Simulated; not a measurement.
The bohrium ion Bh12+, 95 electrons, occupied as [Rn] 5f9 (the NIST ground configuration).

Calculated with a radial shooting solver on a logarithmic mesh with Libxc functionals: Dirac Kohn-Sham, BLYP, spin-unpolarised, spherical densities, finite nucleus; open shells fill j = l - 1/2 first; Fermi nuclear charge, rms radius 5.97 fm (estimated from 0.836 A^(1/3) + 0.57 fm).

Energy parts (hartree):
part                        energy
total                  -41751.2986
kinetic                 56832.0760
electron-nucleus      -112284.5271
Hartree                 14334.2183
exchange-correlation     -633.0658

Orbitals (lengths in bohr, moments of r in powers of bohr; <r^-3> diverges for s and p1/2):
| orbital | occ. | eigenvalue (hartree) | <r^2> | <1/r> | <r^4> | <r^-3> |
|---|---|---|---|---|---|---|
| 1s1/2 | 2 | -6228.397 | 0.0001652 | 166.1 | 8.337e-08 | - |
| 2s1/2 | 2 | -1244.440 | 0.002367 | 43.79 | 0.00001033 | - |
| 2p1/2 | 2 | -1209.915 | 0.001554 | 44.12 | 5.527e-06 | - |
| 2p3/2 | 4 | -901.5381 | 0.002704 | 27.22 | 0.00001446 | 62100 |
| 3s1/2 | 2 | -335.0202 | 0.01551 | 15.53 | 0.0003693 | - |
| 3p1/2 | 2 | -318.4148 | 0.01364 | 15.52 | 0.0003014 | - |
| 3p3/2 | 4 | -244.6409 | 0.01961 | 11.02 | 0.0006030 | 16500 |
| 3d3/2 | 4 | -218.5875 | 0.01443 | 10.92 | 0.0003667 | 2980 |
| 3d5/2 | 6 | -205.2723 | 0.01597 | 10.19 | 0.0004399 | 2063 |
| 4s1/2 | 2 | -98.91198 | 0.07000 | 6.642 | 0.007009 | - |
| 4p1/2 | 2 | -90.93457 | 0.06829 | 6.553 | 0.006827 | - |
| 4p3/2 | 4 | -70.28467 | 0.09283 | 5.018 | 0.01246 | 4734 |
| 4d3/2 | 4 | -57.80230 | 0.08890 | 4.850 | 0.01202 | 829.0 |
| 4d5/2 | 6 | -54.30855 | 0.09605 | 4.589 | 0.01397 | 554.6 |
| 4f5/2 | 6 | -37.89635 | 0.08375 | 4.368 | 0.01192 | 148.5 |
| 4f7/2 | 8 | -36.88742 | 0.08693 | 4.271 | 0.01278 | 135.7 |
| 5s1/2 | 2 | -30.34460 | 0.2741 | 3.065 | 0.1042 | - |
| 5p1/2 | 2 | -26.87006 | 0.2864 | 2.962 | 0.1154 | - |
| 5p3/2 | 4 | -21.09012 | 0.3842 | 2.375 | 0.2071 | 1326 |
| 5d3/2 | 4 | -15.97427 | 0.4374 | 2.179 | 0.2778 | 208.8 |
| 5d5/2 | 6 | -15.11178 | 0.4715 | 2.076 | 0.3226 | 137.6 |
| 5f5/2 | 6 | -9.09613 | 0.6398 | 1.733 | 0.6467 | 27.55 |
| 5f7/2 | 3 | -8.91426 | 0.6630 | 1.697 | 0.6936 | 24.92 |
| 6s1/2 | 2 | -10.77981 | 1.068 | 1.426 | 1.556 | - |
| 6p1/2 | 2 | -9.48832 | 1.192 | 1.338 | 1.953 | - |
| 6p3/2 | 4 | -8.05624 | 1.574 | 1.114 | 3.378 | 330.0 |
| 6d3/2 | 0 | -6.30749 | 2.040 | 0.9675 | 5.755 | 46.25 |
| 6d5/2 | 0 | -6.11600 | 2.172 | 0.9331 | 6.502 | 30.91 |
| 7s1/2 | 0 | -5.39795 | 3.560 | 0.7533 | 16.73 | - |

The highest occupied level is 6p3/2 at -219.22 eV. The density falls to 0.001 e/bohr^3 at r = 2.40 bohr. The electron density at the nucleus is 2.245e+07 e/bohr^3. Summed over all electrons, <r^2> = 26.97 bohr^2, which gives a Langevin (diamagnetic) susceptibility term of -21.4 x 10^-6 cm^3/mol.

Cost: the calculation behind this took 0.21 s of wall time on one thread (processor not recorded).
